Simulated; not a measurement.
All-electron atom: Sb+ in [Kr] 4d10 5s2 5p2.

All-electron calculation, scalar-relativistic Kohn-Sham, MS2 meta-GGA, spin-polarised, spherical densities, finite nucleus; open shells are filled with parallel spins first (spin-orbit coupling, left out, can overturn this in heavy ions); meta-GGA in the generalised Kohn-Sham scheme; Fermi nuclear charge, rms radius 4.6802 fm. Program: a radial shooting solver on a logarithmic mesh with Libxc functionals.

Energy parts (hartree):
| part | energy |
|---|---|
| total | -6480.88687 |
| kinetic | 6778.29444 |
| electron-nucleus | -15658.90079 |
| Hartree | 2569.37391 |
| exchange-correlation | -169.65444 |

Orbitals (lengths in bohr, moments of r in powers of bohr; r(90%) holds 90 % of the orbital's charge):
| orbital | occ. | eigenvalue (hartree) | <r^2> | r(90%) | <r^4> |
|---|---|---|---|---|---|
| 1s up | 1 | -1115.155 | 0.001093 | 0.0511 | 3.122e-06 |
| 1s down | 1 | -1115.153 | 0.001093 | 0.0511 | 3.122e-06 |
| 2s up | 1 | -170.2115 | 0.01770 | 0.189 | 0.0005384 |
| 2s down | 1 | -170.2113 | 0.01770 | 0.189 | 0.0005384 |
| 2p up | 3 | -152.6537 | 0.01401 | 0.174 | 0.0003892 |
| 2p down | 3 | -152.6525 | 0.01401 | 0.174 | 0.0003892 |
| 3s up | 1 | -33.80468 | 0.1242 | 0.484 | 0.02351 |
| 3s down | 1 | -33.80355 | 0.1242 | 0.484 | 0.02351 |
| 3p up | 3 | -28.04035 | 0.1250 | 0.493 | 0.02496 |
| 3p down | 3 | -28.03871 | 0.1250 | 0.493 | 0.02495 |
| 3d up | 5 | -19.31174 | 0.1107 | 0.481 | 0.02255 |
| 3d down | 5 | -19.30992 | 0.1107 | 0.481 | 0.02254 |
| 4s up | 1 | -5.88388 | 0.7067 | 1.14 | 0.7380 |
| 4s down | 1 | -5.88187 | 0.7073 | 1.14 | 0.7383 |
| 4p up | 3 | -4.11701 | 0.8275 | 1.25 | 1.053 |
| 4p down | 3 | -4.11522 | 0.8269 | 1.25 | 1.049 |
| 4d up | 5 | -1.55458 | 1.254 | 1.59 | 2.847 |
| 4d down | 5 | -1.54761 | 1.236 | 1.58 | 2.720 |
| 5s up | 1 | -0.78654 | 5.418 | 3.19 | 44.46 |
| 5s down | 1 | -0.71869 | 5.293 | 3.16 | 43.06 |
| 5p up | 2 | -0.46981 | 7.931 | 3.90 | 98.89 |
| 5p down | 0 | -0.40027 | 8.156 | 3.98 | 107.6 |

The highest occupied level is 5p up at -12.784 eV. The density falls to 0.001 e/bohr^3 at r = 4.25 bohr.

Time and hardware: the calculation behind this took 0.17 s on one thread (processor not recorded).
